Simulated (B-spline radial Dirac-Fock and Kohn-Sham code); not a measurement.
# Fr⁵⁺: non-radiative channels of the 4f5/2 vacancy

System: francium as Fr⁵⁺, configuration [Xe] 4f14 5d10 6s2 6p2.

Input of the calculation (task.json; shells as n, l, electrons):

```json
{"items": [{
  "Z": 87,
  "q": 5,
  "cfg": [[1, 0, 2], [2, 0, 2], [2, 1, 6], [3, 0, 2], [3, 1, 6], [3, 2, 10], [4, 0, 2], [4, 1, 6], [4, 2, 10], [4, 3, 14], [5, 0, 2], [5, 1, 6], [5, 2, 10], [6, 0, 2], [6, 1, 2]],
  "A": 223,
  "rrms": 5.6951,
  "do": ["binding", "quiet", "decay"],
  "holes": ["K", "L1", "L2", "L3", "M1", "M2", "M3", "M4", "M5", "N1", "N2", "N3", "N4", "N5", "N6", "N7"]
}]}
```

Run with: `python xray_run.py task.json out`

Method: independent-particle radiative and Coulomb Auger rates from relativistic LDA hole-state orbitals, with Dirac-Fock energies. Computed with a B-spline atomic structure program. Kinetic energies are configuration averages from the vacuum level; the two-hole energies are estimated from single-hole states.

```
transition  kinetic energy (eV)  width (meV)  share (%)
   N6-O2P3                 3.78         1.89        2.6
   N6-O3P1                16.83         2.98        4.1
   N6-O3P2                32.68        0.978        1.3
   N6-O3P3                39.68        0.647        0.9
   N6-O4O4                56.80         21.9       30.0
   N6-O4O5                61.77         31.6       43.4
   N6-O5O5                67.15         3.49        4.8
   N6-O4P1                101.6         2.04        2.8
   N6-O5P1                106.7        0.679        0.9
   N6-O4P2                117.4         2.21        3.0
   N6-O5P2                122.4         1.70        2.3
   N6-O4P3                124.2         1.76        2.4
   N6-O5P3                129.3        0.794        1.1
```

The listed channels hold 100 % of the non-radiative rate. Summed by principal shells, of 0.0730 eV in all: NOO 78.2 %, NOP 21.5 %, NPP 0.3 %.
